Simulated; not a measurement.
`CC[SiH2]S`. Total charge 0; spin multiplicity 1.

Z-matrix (Å, degrees):
```
C
C 1 1.527
H 1 1.093 2 111.4
H 1 1.093 2 111.5 3 120.0
H 1 1.093 2 111.4 3 -120.0
Si 2 1.871 1 112.8 3 -60.7
H 2 1.095 1 111.0 3 60.7
H 2 1.096 1 110.5 3 178.1
S 6 2.142 2 113.0 1 178.5
H 6 1.489 2 109.5 1 -58.0
H 6 1.486 2 111.0 1 62.3
H 9 1.344 6 94.7 2 64.1
```

Problem. What are the harmonic wavenumbers in cm⁻¹ at PBE0-D4/def2-TZVP (finite differences of forces, unscaled)? (An estimate is asked.)

Solution. The program gave: 72, 126, 172, 206, 273, 467, 514, 591, 687, 760, 796, 855, 939, 983, 991, 1043, 1255, 1259, 1406, 1442, 1493, 1498, 2206, 2226, 2708, 3044, 3047, 3090, 3115, 3119.

Problem. Is this a minimum?

Solution. Yes, all 30 modes are real.

Problem. Give the ideal-gas thermochemistry at 298.15 K and 1 bar (rigid rotor, harmonic oscillator; point group C1, symmetry number 1).

Solution. Zero-point energy 241.5 kJ/mol; H(298) − E = 262.7 kJ/mol; entropy 344.7 J/(mol·K), of which translation 165.3, rotation 110.5, vibration 68.9; G(298) − E = 159.9 kJ/mol. Modes under 100 cm⁻¹ are hindered rotations or soft bends, so the harmonic entropy is rough.

Problem. And at 400, 500, 600, 800 and 1000 K?

Solution. 
```csv
T (K),H − E (kJ/mol),S (J/mol/K),G − E (kJ/mol)
400,275.0,380.0,123.0
500,289.2,411.6,83.4
600,305.2,440.7,40.7
800,341.5,492.8,-52.7
1000,382.2,538.2,-155.9
```

Problem. Rotational constants (cm⁻¹)?

Solution. 0.4775, 0.06008, 0.05601.

Wall-clock times of runs on this molecule (12 atoms): PBE0-D4/def2-TZVP relaxation, 26 s; PBE0-D4/def2-TZVP vibrational analysis, 2.6 min. They ran on 4 threads of Intel Xeon Platinum 8259CL. The hosts were shared with other jobs. The program was a development build.
